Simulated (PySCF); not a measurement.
Static response to an electric field

Compound: Hf(C5H4Me)Cl3, C6H7Cl3Hf (singlet state).
Geometry (PBE0-D3(BJ)/def2-SVP, Å), atoms numbered from 1 in this order:
```
atom  x, y, z in Å
Hf1   -0.2706   -0.5002   -1.4992
C2     0.3391    0.5359    0.6919
C3     1.2078    1.7525    0.7087
C4    -1.0806    0.5093    0.6226
C5    -1.5088   -0.8412    0.6237
C6    -0.3568   -1.6626    0.6986
C7     0.7775   -0.8163    0.7383
H8     2.1755    1.5576    0.2255
H9     1.4041    2.0688    1.7457
H10    0.7275    2.5931    0.1881
H11   -1.7270    1.3837    0.5581
H12   -2.5393   -1.1892    0.5554
H13   -0.3473   -2.7520    0.7011
H14    1.8172   -1.1392    0.7812
Cl15   1.9519   -0.4915   -2.2957
Cl16  -1.2948    1.3694   -2.5092
Cl17  -1.3038   -2.3788   -2.4746
```

Level: B3LYP/def2-SVPD (PySCF), static field, nuclei fixed, core orbitals frozen in the response. The polarisability tensor in these axes (au):

```
x   141.79   6.16   3.66
y     6.16 146.51   5.02
z     3.66   5.02 140.82
```

Question: What are the eigenvalues, a third of the trace, and Δα (Δα² = ½Σ(αi − αj)² over the three pairs)?

Answer: Principal values 137.48, 137.90 and 153.73 au; mean 143.04 au = 21.20 Å³ = 23.58 × 10⁻⁴⁰ C²·m²/J; Δα = 16.05 au (11 % of the mean).

Question: What is the dipole moment, and where does it point?

Answer: (0.09, 0.48, 4.40) D, 4.42 D in size, pointing from the negative to the positive side. Measured along this direction, the outermost atoms are Cl17 at the negative end and H9 at the positive end.

Question: In a dilute gas of rigid molecules at 350 K, how does the orientational term μ²/3kT compare with the electronic polarisability?

Answer: In Gaussian units μ²/3kT = 135.03 Å³ against 21.20 Å³, a ratio of 6.37; the Debye molar polarisation (4π/3)N_A(α + μ²/3kT) is 394.1 cm³/mol, leaving out the vibrational part.

Question: Find the Langevin capture rate constant for NO+ (29.998 u) meeting this molecule (363.908 u), k = 2.342 × 10⁻⁹ cm³/s × √(α in Å³ / reduced mass in u).

Answer: The reduced mass is 27.71 u, so k = 2.05 × 10⁻⁹ cm³/s. The formula leaves out the permanent dipole, which adds to the capture rate.

Question: What molar refraction does this α imply?

Answer: Lorentz–Lorenz: R = (4π/3)N_A α = 2.5225 cm³/(mol·Å³) × 21.20 Å³ = 53.5 cm³/mol, in the limit of long wavelengths.

Geometry: PBE0-D3(BJ)/def2-SVP; no solvent, vibrations or thermal averaging. Atoms past krypton carry effective core potentials; spin–orbit coupling is left out.

Cost: the TDDFT B3LYP/def2-SVPD run behind this (17 atoms in its input) took 3.4 min (wall time) on one thread of Arm Neoverse N1, with a peak memory of 1.5 GiB. The host was shared, so the time is rough.
